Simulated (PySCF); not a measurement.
C2H3S (SMILES [CH]1CS1), doublet, at a GFN2-xTB geometry.

Input for PySCF:
```python
from pyscf import gto, scf

mol = gto.M(
    atom='''
C     0.05294100   -0.72357840   -0.77568242
S    -0.04899591   -0.07457410    0.80861060
C    -0.03531601    0.72953333   -0.83481913
H     0.83595114   -1.37166937   -1.11628781
H     0.82720979    1.35163118   -1.06004096
H    -0.98497645    1.17749431   -1.09843144
''',
    basis='3-21g',
    spin=1,
    verbose=4,
)

mf = scf.UHF(mol)
mf.kernel()
```

**Question.** What Mulliken (on the basis functions themselves) charges in atom order does HF/3-21G (PySCF) give?

**Answer.** C1 -0.45, S2 0.31, C3 -0.68, H4 0.26, H5 0.27, H6 0.29

**Question.** Predict the <S^2> from HF/3-21G.

**Answer.** 0.766

**Question.** Predict the total energy from HF/3-21G.

**Answer.** -472.5020 Eh

**Question.** Predict the nuclear repulsion energy from HF/3-21G.

**Answer.** 94.4035 Eh

**Question.** What is the computed dipole moment (HF/3-21G)?

**Answer.** 1.94 D

**Question.** Estimate the HOMO energy that HF/3-21G returns for this input.

**Answer.** -9.20 eV

These values belong to the state on which the SCF converged, which isn't shown to be the lowest.
